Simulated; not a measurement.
The barium ion Ba2+, configuration [Xe].

All-electron calculation, Dirac Kohn-Sham, PBE, spin-unpolarised, spherical densities, point nucleus. Program: a radial shooting solver on a logarithmic mesh with Libxc functionals.

Energy parts (hartree):
| part | energy |
|---|---|
| total | -8138.7630 |
| kinetic | 8688.8321 |
| electron-nucleus | -19769.2605 |
| Hartree | 3139.5894 |
| exchange-correlation | -197.9240 |

Orbitals (lengths in bohr, moments of r in powers of bohr; <r^-3> diverges for s and p1/2; r(max) is where P^2 peaks):
orbital	occ.	eigenvalue (hartree)	<r>	r(max)	<1/r>	<r^-3>
1s1/2	2	-1368.634	0.02558	0.01642	60.71	-
2s1/2	2	-216.6286	0.1093	0.09302	14.25	-
2p1/2	2	-204.0746	0.09193	0.07107	14.23	-
2p3/2	4	-190.0458	0.09793	0.07614	12.99	6295
3s1/2	2	-46.09109	0.2916	0.2665	5.121	-
3p1/2	2	-40.82466	0.2815	0.2531	5.033	-
3p3/2	4	-38.11293	0.2934	0.2642	4.724	1247
3d3/2	4	-28.87841	0.2644	0.2133	4.585	202.6
3d5/2	6	-28.30040	0.2681	0.2165	4.506	185.5
4s1/2	2	-9.41189	0.6738	0.6254	2.103	-
4p1/2	2	-7.49770	0.6969	0.6375	1.997	-
4p3/2	4	-6.93245	0.7240	0.6616	1.897	260.7
4d3/2	4	-3.80715	0.7945	0.6909	1.671	34.37
4d5/2	6	-3.71105	0.8044	0.6989	1.646	31.19
4f5/2	0	-0.38404	1.479	0.8196	0.9627	2.541
4f7/2	0	-0.37747	1.501	0.8259	0.9513	2.460
5s1/2	2	-1.68805	1.633	1.472	0.8097	-
5p1/2	2	-1.18926	1.842	1.623	0.7103	-
5p3/2	4	-1.11142	1.920	1.690	0.6767	35.69
5d3/2	0	-0.47827	2.782	2.290	0.4595	2.526
5d5/2	0	-0.47132	2.817	2.320	0.4532	2.286
6s1/2	0	-0.45338	3.914	3.610	0.3260	-

The highest occupied level is 5p3/2 at -30.243 eV. Summed over all electrons, <r^2> = 43.99 bohr^2, which gives a Langevin (diamagnetic) susceptibility term of -34.8 x 10^-6 cm^3/mol.

The run behind this took 0.11 s on one thread (processor not recorded).
